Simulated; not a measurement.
## Abstraction of F: Ge(CH3)F3 + GaHF → Ge(CH3)F2 + GaHF2

Species: Ge(CH3)F3, singlet; GaHF `[F][GaH]`, doublet; Ge(CH3)F2, doublet; GaHF2 `[F][GaH][F]`, singlet. A radical takes F: the energy is the difference in strength between the Ge–F bond broken and the Ga–F bond made.

Shapes, held fixed at every level: PBE0-D4/def2-TZVP. Programs: an electronic-structure code. The zero-point and thermal change to 298 K, harmonic and unscaled (PBE0-D4/def2-TZVP), is +1.1 kJ/mol.

Task: Estimate ΔH(298 K) of this reaction.

Result: The highest level, CCSD(T)/def2-TZVPP, gives ΔH(298 K) = +14.5 kJ/mol; the levels span +4.9 to +23.3. The column of differences is taken from that level and isn't an error. No measured value is set beside it here. Open shells run unrestricted. Relativity is left out for Ga, Ge. Outer-core shells of Ga, Ge are correlated in most correlated rows, in sets that cover them unevenly. Core time is wall time times threads, on shared x86 and Arm servers, and rough.

```json
{"level": "MP2/def2-SVP", "kind": "perturbation theory", "ΔH(298 K) (kJ/mol)": "+10.9", "less CCSD(T)/def2-TZVPP": "-3.6", "core time (sum over the molecules)": "–"}
{"level": "HF/def2-TZVPP", "kind": "Hartree–Fock", "ΔH(298 K) (kJ/mol)": "+23.3", "less CCSD(T)/def2-TZVPP": "+8.8", "core time (sum over the molecules)": "–"}
{"level": "PBE-D4/def2-TZVPP", "kind": "GGA", "ΔH(298 K) (kJ/mol)": "+4.9", "less CCSD(T)/def2-TZVPP": "-9.6", "core time (sum over the molecules)": "17 s"}
{"level": "wB97M-V/def2-TZVPP", "kind": "range-separated hybrid", "ΔH(298 K) (kJ/mol)": "+11.4", "less CCSD(T)/def2-TZVPP": "-3.1", "core time (sum over the molecules)": "74 s"}
{"level": "wB97X-V/def2-TZVPP", "kind": "range-separated hybrid", "ΔH(298 K) (kJ/mol)": "+10.4", "less CCSD(T)/def2-TZVPP": "-4.1", "core time (sum over the molecules)": "60 s"}
{"level": "B2PLYP/def2-TZVPP", "kind": "double hybrid", "ΔH(298 K) (kJ/mol)": "+9.4", "less CCSD(T)/def2-TZVPP": "-5.1", "core time (sum over the molecules)": "36 s"}
{"level": "CCSD(T)/def2-SVP", "kind": "coupled cluster or CI", "ΔH(298 K) (kJ/mol)": "+11.4", "less CCSD(T)/def2-TZVPP": "-3.1", "core time (sum over the molecules)": "62 s"}
{"level": "CCSD(T)/def2-TZVPP", "kind": "coupled cluster or CI", "ΔH(298 K) (kJ/mol)": "+14.5", "less CCSD(T)/def2-TZVPP": "0.0", "core time (sum over the molecules)": "4 min"}
```

Cost: 28 timed runs behind this (inputs of 3 to 8 atoms) needed 0.55 s to 2.2 min of wall time each (median 3.8 s), on 2 to 4 threads of various AMD EPYC and Arm Neoverse processors (where recorded), plus one NVIDIA H100 GPU for one of the runs. For example: PBE-D4/def2-TZVPP single point (4 runs), 0.65 to 4.4 s each on 2 to 4 threads; wB97X-V/def2-TZVPP single point (4 runs), 1.8 to 18 s each on 2 to 4 threads; wB97M-V/def2-TZVPP single point (4 runs), 2.7 to 19 s each on 2 to 4 threads; PBE0-D4/def2-TZVP vibrational analysis (4 runs), 9 s to 2.2 min each on 2 to 4 threads. Each time covers all that its run computed. Some hosts and some GPUs were shared, and the program was a development build.
